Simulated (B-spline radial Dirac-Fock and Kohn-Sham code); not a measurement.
# Lr: eigenvalues, ΔSCF and the reference

System: the Lr atom, configuration [Rn] 5f12 6d2 7s2 7p1 (not the ground configuration).

The density-functional columns are spherical, spin-unpolarised Dirac-Kohn-Sham results without Breit or QED terms: −ε is minus the orbital energy of the initial state and ΔSCF the difference of two total energies. The reference in the last column comes from ΔSCF Dirac-Fock with Breit, self-energy and vacuum polarisation, finite nucleus, configuration average. All numbers are from a radial B-spline solver, in eV; a selection of levels is shown. The Kohn-Sham columns are given as differences from the reference. For the 1s level of heavy atoms much of the gap between ΔSCF and the reference is the Breit and QED part, -1104.4 eV here; for other levels the error of the functional can be larger.

```
level  LDA −ε − DF  LDA ΔSCF − DF  Dirac-Fock
    K       +179.3        +1117.4    152977.9
   L1       -179.6           +2.6     30113.8
   L2        -79.0         +166.2     29124.3
   L3       -156.9          +15.7     22379.7
   M1       -128.8          -75.5      7957.4
   M2        -97.4          -38.5      7504.2
   M3       -103.7          -56.5      5893.1
   M4        -77.4          -19.2      5201.0
   M5        -81.9          -27.4      4902.1
   N1        -77.9          -55.9      2207.8
   N2        -64.9          -42.6      1995.4
   N3        -63.4          -44.2      1548.6
   N4        -47.2          -27.5      1217.6
   N5        -46.9          -28.0      1139.7
   O1        -31.5          -21.0       541.9
   O2        -25.1          -14.8       451.0
   O3        -27.6          -18.4       334.1
   O4        -17.1           -8.4       199.7
   O5        -17.2           -8.7       182.1
 O6,7         -4.9           +2.1       29.30
   P1        -10.2           -4.0       91.53
   P2         -5.8            0.0       60.42
   P3         -5.1           +0.1       39.26
 P4,5         -2.6           +1.2        8.11
   Q1         -1.3           +1.9        9.12
 Q2,3         -1.7           +0.5        4.08
```

Values without a named source are computed, but for edge energies of neutral atoms, which are taken from tables.
